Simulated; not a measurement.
The seaborgium ion Sg+, configuration [Rn] 5f12 6d5 7s2 (not the ground configuration). Calculated with a radial shooting solver on a logarithmic mesh with Libxc functionals: scalar-relativistic Kohn-Sham, r2SCAN, spin-polarised, spherical densities, finite nucleus; open shells are filled with parallel spins first (spin-orbit coupling, left out, can overturn this in heavy ions); meta-GGA in the generalised Kohn-Sham scheme; Fermi nuclear charge, rms radius 5.97 fm (estimated from 0.836 A^(1/3) + 0.57 fm).

Unscreened Slater integrals over Kohn-Sham orbitals (cm^-1). They are taken over the spin-up orbitals.

\begin{tabular}{lr}
integral & value \\ \hline
F0(6d,6d) & 102080 \\
F2(6d,6d) & 54184 \\
F4(6d,6d) & 36163 \\
F0(6d,7s) & 84923 \\
G2(6d,7s) & 30280 \\
F0(6d,5f) & 127910 \\
F2(6d,5f) & 38074 \\
F4(6d,5f) & 19046 \\
G1(6d,5f) & 14500 \\
G3(6d,5f) & 12468 \\
G5(6d,5f) & 9890.1 \\
F0(6d,6p) & 118090 \\
F2(6d,6p) & 57161 \\
G1(6d,6p) & 63618 \\
G3(6d,6p) & 39963 \\
F0(7s,7s) & 76059 \\
F0(7s,5f) & 96929 \\
G3(7s,5f) & 4707.6 \\
F0(7s,6p) & 92036 \\
G1(7s,6p) & 10635 \\
F0(5f,5f) & 238410 \\
F2(5f,5f) & 120830 \\
F4(5f,5f) & 80143 \\
F6(5f,5f) & 59374 \\
F0(5f,6p) & 173080 \\
F2(5f,6p) & 71159 \\
G2(5f,6p) & 37300 \\
G4(5f,6p) & 29065 \\
F0(6p,6p) & 148270 \\
F2(6p,6p) & 81178 \\
\end{tabular}

Derived for the open shells (J is the average intra-shell exchange parameter used in DFT+U). 5f: F4/F2 = 0.663, F6/F2 = 0.491, J = (286 F2 + 195 F4 + 250 F6)/6435 = 10110 cm^-1. 6d: Racah B = F2/49 - 5 F4/441 = 695.8 cm^-1, C = 35 F4/441 = 2870 cm^-1, C/B = 4.12, F4/F2 = 0.667, J = (F2 + F4)/14 = 6453 cm^-1.

The calculation behind this took 0.45 s on one thread (processor not recorded).
